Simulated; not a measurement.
```yaml
crystal:
  periodic: [false, false, false]
  atoms:
    - {symbol: Hf, position_ang: [0.721792, -0.000291, -0.002613]}
    - {symbol: C, position_ang: [-1.464933, 0.485479, 1.439182]}
    - {symbol: C, position_ang: [-0.402856, 1.250814, 1.976534]}
    - {symbol: C, position_ang: [0.554991, 0.339178, 2.517110]}
    - {symbol: C, position_ang: [0.083348, -1.010266, 2.281143]}
    - {symbol: C, position_ang: [-1.150817, -0.925184, 1.617110]}
    - {symbol: H, position_ang: [-2.403726, 0.882927, 1.033868]}
    - {symbol: H, position_ang: [-0.338495, 2.345327, 2.005815]}
    - {symbol: H, position_ang: [1.478371, 0.610279, 3.046318]}
    - {symbol: H, position_ang: [0.596659, -1.927870, 2.592015]}
    - {symbol: H, position_ang: [-1.796869, -1.767920, 1.341052]}
    - {symbol: C, position_ang: [0.535647, -0.345855, -2.520270]}
    - {symbol: C, position_ang: [0.072463, 1.006696, -2.284426]}
    - {symbol: C, position_ang: [-1.157350, 0.929652, -1.611402]}
    - {symbol: C, position_ang: [-1.477326, -0.478781, -1.427880]}
    - {symbol: C, position_ang: [-0.422744, -1.251064, -1.970698]}
    - {symbol: H, position_ang: [1.453924, -0.622905, -3.055204]}
    - {symbol: H, position_ang: [0.588202, 1.920858, -2.601337]}
    - {symbol: H, position_ang: [-1.796944, 1.776352, -1.332448]}
    - {symbol: H, position_ang: [-2.415491, -0.870395, -1.015539]}
    - {symbol: H, position_ang: [-0.364254, -2.345978, -1.997623]}
    - {symbol: O, position_ang: [1.940222, 1.488745, -0.016836]}
    - {symbol: H, position_ang: [2.612883, 2.183864, -0.026092]}
    - {symbol: O, position_ang: [1.939658, -1.489889, 0.003443]}
    - {symbol: H, position_ang: [2.613645, -2.183773, 0.008776]}
basis:
  gaussian: {orbitals: def2-TZVP, initial_orbitals: start.molden}
total_charge: 1
magnetization: {spin_polarized: true, initial_magnetization: 1}
hamiltonian: {xc: pbe0, dispersion: d4}
scf: {omitted_lower_state_checks: [starts]}
output: {orbitals: {seedname: orbitals}}
```

The file start.molden holds the orbitals of an earlier run on this structure, at another level or in another basis.

```sh
$ dft run in.yaml --threads 4 --pin off --events-out ev --progress --plain --max-ram 6963MiB
```

**Question.** Does this run fit into the memory that it is given?

**Answer.** No. It has 484 basis functions, and the program plans for 8 GiB where 7 GiB are given.

The PBE0-D4/def2-TZVP single point behind this (25 atoms in its input) lasted 3.9 s of wall time on 4 threads of AMD EPYC 9R45. The host was shared, so the time is rough. The program was a development build.
